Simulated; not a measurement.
H$_{3}$GeO$_{3}$, charge +1, singlet, geometry from GFN2-xTB (a state made from the parent by changing its charge); BHLYP/def2-SVP.

The program was given this input:
Input:
```yaml
crystal:
  periodic: [false, false, false]
  atoms:
    - {symbol: O, position_ang: [-1.20878838, -0.88143849, -0.65246148]}
    - {symbol: Ge, position_ang: [0.01053814, 0.00178949, 0.00477151]}
    - {symbol: O, position_ang: [-0.21190247, 1.64146400, 0.16488531]}
    - {symbol: O, position_ang: [1.31640198, -0.91478443, 0.41904547]}
    - {symbol: H, position_ang: [-2.04757636, -0.49179411, -0.94951731]}
    - {symbol: H, position_ang: [0.39377429, 2.30248223, 0.52591790]}
    - {symbol: H, position_ang: [2.15089263, -0.62988023, 0.81915669]}
basis:
  gaussian:
    orbitals: def2-SVP
hamiltonian:
  xc: {name: BHLYP}
total_charge: 1
accuracy: high
```

The log (banner, timings and long lists left out):

```
Functional definition: BHLYP
1850 factors; integrals over basis functions are off by at most 4.4e-9 eV
mean field evaluation 1: about -62669.5544 eV, gradient 9.7e1 eV
mean field evaluation 2: about -62662.0662 eV, gradient 1.2e2 eV
mean field evaluation 4: about -62685.3898 eV, gradient 2.9e0 eV
mean field evaluation 8: about -62685.6977 eV, gradient 4.1e-1 eV
mean field evaluation 16: about -62685.6978 eV, gradient 4.9e-5 eV
mean field -62685.69778117 eV, -2303.6569035659 hartree, gradient 2.5e-8 eV, S^2 0.000000; 0 other end points of the search recorded, 0 dependent functions left out
reference -62685.69780406 eV, -2303.6569044073 hartree; 29, 29 occupied and 60, 60 virtual orbitals, 1850 factors
Total energy: -62685.69780406 eV, -2303.6569044073 hartree
```
